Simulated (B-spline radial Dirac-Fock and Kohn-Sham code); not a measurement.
Elastic scattering of 99.1 eV electrons by the Md atom

The computed values come from a B-spline atomic structure program: relativistic (Dirac) partial waves in the static field of the Dirac-Fock atom with Furness-McCarthy exchange, without polarisation or absorption potentials. Below a few hundred eV the neglected polarisation potential matters, most of all at small angles.

| θ (°) | dσ/dΩ (a₀²/sr) | Sherman function |
| --- | --- | --- |
| 0 | 161 | 0.000 |
| 10 | 81.7 | 0.012 |
| 20 | 15.4 | 0.039 |
| 30 | 0.997 | 0.005 |
| 40 | 0.510 | -0.435 |
| 50 | 0.968 | -0.179 |
| 60 | 0.415 | -0.096 |
| 70 | 0.0642 | 0.828 |
| 80 | 0.231 | 0.256 |
| 90 | 0.254 | -0.032 |
| 100 | 0.123 | -0.748 |
| 110 | 0.476 | -0.265 |
| 120 | 1.20 | -0.071 |
| 130 | 1.26 | -0.009 |
| 140 | 0.415 | 0.065 |
| 150 | 0.0869 | 0.010 |
| 160 | 1.72 | -0.027 |
| 170 | 4.53 | -0.011 |
| 180 | 5.94 | 0.000 |

The total elastic cross section is 31.6 a₀², the first transport cross section 9.78 a₀² and the second, weighted with (3/2) sin²θ, 7.56 a₀². The mean deflection is ⟨1 − cos θ⟩ = 0.309, and 15 % of the collisions scatter beyond 90°.

On this grid of angles the cross section has minima near 40°, 70°, 100°, 150°, from interference among the few low partial waves with large phase shifts.
